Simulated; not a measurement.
Question: Spin polarisation of the 2s1 shell in B2+. Start: [He] 2s(up 0.5, down 0.5); electrons of 2s are moved from spin down to spin up, other shells keep equal spins. All-electron calculation, non-relativistic Kohn-Sham, PBE, spin-polarised, spherical densities, point nucleus. Program: a radial shooting solver on a logarithmic mesh with Libxc functionals. Estimate the energy gained and the exchange splitting at a moment of 0.75 Bohr magnetons.

Answer: At moment 0.75 the spin-polarisation energy is -0.443 eV and the 2s exchange splitting 2.366 eV, that is 3.155 eV per Bohr magneton; E = -I m^2/4 would give I = 3.148 eV.

Run times: two timed runs behind this took 0.08 s of wall time each, on one thread (processor not recorded).
